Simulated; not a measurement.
All-electron atom: Sr+ in [Ar] 3d10 4s1.5 4p6 5s1.5 (fractional occupations, a model configuration).

Method: Dirac Kohn-Sham, BLYP, spin-unpolarised, spherical densities, point nucleus; computed with a radial shooting solver on a logarithmic mesh with Libxc functionals.

Energy parts (hartree):
total: -3179.33594
kinetic: 3275.18283
electron-nucleus: -7658.37280
Hartree: 1309.08920
exchange-correlation: -105.23516

Orbitals (lengths in bohr, moments of r in powers of bohr; <r^-3> diverges for s and p1/2; r(max) is where P^2 peaks):
orbital  occ.  eigenvalue (hartree)   r(max)       <r^4>  <r^-3>     <r^2>
1s1/2       2             -585.9730  0.02553  0.00001102       -  0.002067
2s1/2       2             -79.66647   0.1452    0.002120       -   0.03501
2p1/2       2             -72.54693   0.1136    0.001435       -   0.02669
2p3/2       4             -70.03115   0.1171    0.001573    1713   0.02809
3s1/2       2             -12.63570   0.4359      0.1214       -    0.2780
3p1/2       2             -10.05112   0.4247      0.1325       -    0.2821
3p3/2       4              -9.66514   0.4337      0.1438   265.7    0.2941
3d3/2       4              -5.12590   0.3746      0.1833   36.30    0.2998
3d5/2       6              -5.05851   0.3773      0.1885   34.90    0.3041
4s1/2     1.5              -1.84264    1.182       6.409       -     2.041
4p1/2       2              -1.19507    1.294       11.22       -     2.631
4p3/2       4              -1.14988    1.320       12.21   31.20     2.743
5s1/2     1.5              -0.33697    3.277       361.6       -     15.52
4d3/2       0              -0.30648    1.886       117.9   1.689     7.752
4d5/2       0              -0.30346    1.900       121.4   1.618     7.871
5p1/2       0              -0.22071    4.008       844.2       -     23.57
5p3/2       0              -0.21596    4.080       898.8   3.302     24.35

The highest occupied level is 5s1/2 at -9.169 eV. Summed over all electrons, <r^2> = 48.14 bohr^2, which gives a Langevin (diamagnetic) susceptibility term of -38.1 x 10^-6 cm^3/mol. The density falls to 0.001 e/bohr^3 at r = 4.73 bohr.

Run on one thread of a shared host, so times are rough (Intel(R) Xeon(R) Platinum 8488C): 0.14 s of CPU time, 0.15 s wall, 14 iterations on 2602 mesh points.
